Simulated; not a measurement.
Species: Tl2+. Configuration: [Xe] 4f14 5d10 6s1. Method: scalar-relativistic Kohn-Sham, PBEsol, spin-polarised, spherical densities, point nucleus; open shells are filled with parallel spins first (spin-orbit coupling, left out, can overturn this in heavy ions); computed with a radial shooting solver on a logarithmic mesh with Libxc functionals.

Unscreened Slater integrals over Kohn-Sham orbitals (eV). They are taken over the spin-up orbitals. Empty in this configuration: 6p.

F0(6s,6s): 10.842
F0(6s,5d): 12.741
G2(6s,5d): 2.9329
F0(6s,5p): 13.364
G1(6s,5p): 1.0302
F0(6s,4f): 14.201
G3(6s,4f): 0.39739
F0(6s,6p): 9.4286
G1(6s,6p): 5.8238
F0(5d,5d): 17.998
F2(5d,5d): 9.3346
F4(5d,5d): 6.1937
F0(5d,5p): 20.410
F2(5d,5p): 10.149
G1(5d,5p): 12.270
G3(5d,5p): 7.6057
F0(5d,4f): 23.345
F2(5d,4f): 5.4729
F4(5d,4f): 2.5423
G1(5d,4f): 1.6727
G3(5d,4f): 1.6297
G5(5d,4f): 1.3200
F0(5d,6p): 10.442
F2(5d,6p): 3.3907
G1(5d,6p): 1.4801
G3(5d,6p): 1.2169
F0(5p,5p): 24.284
F2(5p,5p): 13.080
F0(5p,4f): 29.996
F2(5p,4f): 9.2491
G2(5p,4f): 3.3248
G4(5p,4f): 2.8699
F0(5p,6p): 10.783
F2(5p,6p): 2.4694
G0(5p,6p): 0.42907
G2(5p,6p): 0.57739
F0(4f,4f): 53.115
F2(4f,4f): 26.602
F4(4f,4f): 16.990
F6(4f,4f): 12.313
F0(4f,6p): 11.280
F2(4f,6p): 1.1003
G2(4f,6p): 0.24927
G4(4f,6p): 0.23339
F0(6p,6p): 8.5325
F2(6p,6p): 4.6629

Time and hardware: the run behind this took 0.46 s (wall time) on one thread (processor not recorded).
